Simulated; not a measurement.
## Molecular dynamics of C$_{2}$H$_{8}$BFO$_{2}$

The input (input.yaml):

```yaml
crystal:
  periodic: [false, false, false]
  atoms:
    - { symbol: B, position_ang: [-0.270992, 0.516548, -0.05834] }
    - { symbol: F, position_ang: [0.663134, 1.585962, 0.932921] }
    - { symbol: O, position_ang: [-0.175595, -0.76832, 0.426852] }
    - { symbol: C, position_ang: [-0.286978, -1.004675, 1.831974] }
    - { symbol: O, position_ang: [-0.142686, 0.833515, -1.386247] }
    - { symbol: C, position_ang: [0.617095, -0.040193, -2.236047] }
    - { symbol: H, position_ang: [-0.530598, 1.6637, 0.856479] }
    - { symbol: H, position_ang: [-1.349435, 1.221158, 0.438282] }
    - { symbol: H, position_ang: [-0.331357, -2.095105, 1.982591] }
    - { symbol: H, position_ang: [0.581315, -0.59217, 2.374226] }
    - { symbol: H, position_ang: [-1.211198, -0.551058, 2.242816] }
    - { symbol: H, position_ang: [1.693872, 0.202481, -2.170161] }
    - { symbol: H, position_ang: [0.274703, 0.127738, -3.269993] }
    - { symbol: H, position_ang: [0.46872, -1.099483, -1.965354] }
basis:
  gaussian: { orbitals: "6-31G*" }
hamiltonian:
  xc: revpbe
  dispersion: d4
md:
  timestep: 0.5
  n_steps: 200
  ensemble: nve
  temperature: 300.0
  initial_velocities: maxwell_boltzmann
  seed: 2372
```

Launched with:

```bash
$ dft run input.yaml --threads 2 --pin off --max-ram 3072MiB --backend cpu --events-out ev --progress --plain --runs-dir out
```

It starts at the highest image of a converged band. Of that band: Neighbouring images differ by up to 2.3 eV, so the band resolves the path poorly. A vibrational analysis at the climbing image gives one clearly imaginary mode, 1000i cm⁻¹: a first-order saddle point. Another band between the same ends, with other settings, climbed to 1.48 eV only, so this may not be the lowest route.

Output, in part (step lines, the closing report, with atoms numbered from 0):

```
md step     0: t =     0.00 fs  T =   300.0 K  F+E_penalty+E_count = -9689.77470118 eV  E_kin = 0.465336 eV  conserved = -9689.30936519 eV  (29 SCF iters)
[... lines left out ...]
Total energy: -9690.03502680 eV, -356.1022190931 hartree
Atom 0 at    -0.903461     0.051362    -0.505566 Å, force    -0.793582    -0.364243    -0.012027 eV/Å
Atom 1 at     1.429741     2.510951     1.964275 Å, force    -0.472280    -0.756929     1.552150 eV/Å
Atom 2 at    -0.121495    -0.777076     0.256019 Å, force     0.118359    -0.167368     0.518402 eV/Å
Atom 3 at    -0.517728    -1.175306     1.583803 Å, force     0.994951    -0.153392    -0.677573 eV/Å
Atom 4 at    -0.658410     0.120326    -1.857103 Å, force     0.104180     0.572234     0.172762 eV/Å
Atom 5 at     0.694610    -0.014487    -2.282360 Å, force    -0.655645     1.679581    -2.304184 eV/Å
Atom 6 at     1.654181     2.871143     1.157445 Å, force     0.428975     0.694712    -1.580032 eV/Å
Atom 7 at    -1.892525     0.652677    -0.087001 Å, force     0.334946    -0.309486    -0.019026 eV/Å
Atom 8 at    -0.769835    -2.234284     1.603770 Å, force     0.013425    -0.557887    -0.233255 eV/Å
Atom 9 at     0.292873    -1.003996     2.294718 Å, force     0.404839     0.147367     0.092761 eV/Å
Atom 10 at    -1.370991    -0.641074     1.902148 Å, force    -1.402598     0.996239     0.531542 eV/Å
Atom 11 at     1.164654     0.997634    -2.293038 Å, force    -0.031721    -0.228668     0.056680 eV/Å
Atom 12 at     0.733330    -0.374097    -3.337963 Å, force    -0.261856     0.032432     0.331724 eV/Å
Atom 13 at     1.271168    -0.650217    -1.699730 Å, force     1.218007    -1.584593     1.570074 eV/Å
Dipole moment:     0.289470     0.024313    -0.021305 e Å
```

The steps, from the saved trajectory:

```tsv
time (fs)	T (K)	potential energy less start (eV)	conserved less start (meV/atom)
0.0	300	0.000	0.00
3.0	129	0.270	0.30
6.0	209	0.142	0.08
9.0	201	0.157	0.28
12.0	343	-0.065	0.10
15.0	386	-0.132	0.14
18.0	449	-0.229	0.17
21.0	604	-0.471	0.00
24.0	601	-0.465	0.17
27.0	624	-0.500	0.17
30.0	602	-0.467	0.15
33.0	692	-0.609	-0.09
36.0	493	-0.295	0.32
39.0	602	-0.469	0.00
42.0	560	-0.402	0.15
45.0	592	-0.451	0.16
48.0	540	-0.370	0.14
51.0	557	-0.398	0.03
54.0	544	-0.376	0.17
57.0	551	-0.386	0.23
60.0	611	-0.482	0.05
63.0	547	-0.379	0.22
66.0	612	-0.482	0.12
69.0	596	-0.457	0.12
72.0	590	-0.448	0.13
75.0	537	-0.364	0.30
78.0	580	-0.433	0.12
81.0	547	-0.381	0.11
84.0	502	-0.309	0.24
87.0	528	-0.352	0.13
90.0	513	-0.330	0.10
93.0	436	-0.207	0.23
96.0	423	-0.188	0.21
99.0	501	-0.312	0.01
```

The run went to its last step. The conserved energy stayed within 0.33 meV per atom of its start (net change 0.12 meV per atom), so the integration is sound. The kinetic energy rose, since the run started high on the potential surface and went downhill. It ends in pieces (C2H7BO2 + FH), so much of that is their flight and rotation, not heat. A run of 0.1 ps of so small a system gives no equilibrium averages. The orbitals stay closed-shell, which can raise the energy where a bond breaks towards radicals; this wasn't checked here.

Between its relaxed ends the band would form B1–H8, F2–H7 and break B1–F2, H7–H8. These pairs go: B1–H8 1.38 → 1.23 Å, F2–H7 1.20 → 0.91 Å, B1–F2 1.73 → 4.19 Å, H7–H8 1.02 → 4.36 Å. In the last frame they stand as after the step (other bonds may differ from the relaxed reactants and products). It ends as C2H7BO2 + FH. Pairs count as bonded within 1.25 times the sum of covalent radii (0.12 Å more for H–H).

Last frame:

```xyz
14
Properties=species:S:1:pos:R:3
B -0.903 0.051 -0.506
F 1.430 2.511 1.964
O -0.121 -0.777 0.256
C -0.518 -1.175 1.584
O -0.658 0.120 -1.857
C 0.695 -0.015 -2.282
H 1.654 2.871 1.157
H -1.893 0.653 -0.087
H -0.770 -2.234 1.604
H 0.293 -1.004 2.295
H -1.371 -0.641 1.902
H 1.165 0.998 -2.293
H 0.733 -0.374 -3.338
H 1.271 -0.650 -1.700
```

The run took 2.7 min on 2 threads of AMD EPYC 9R45 96-Core Processor (Zen 5), on a shared host, peak memory 0.17 GiB.
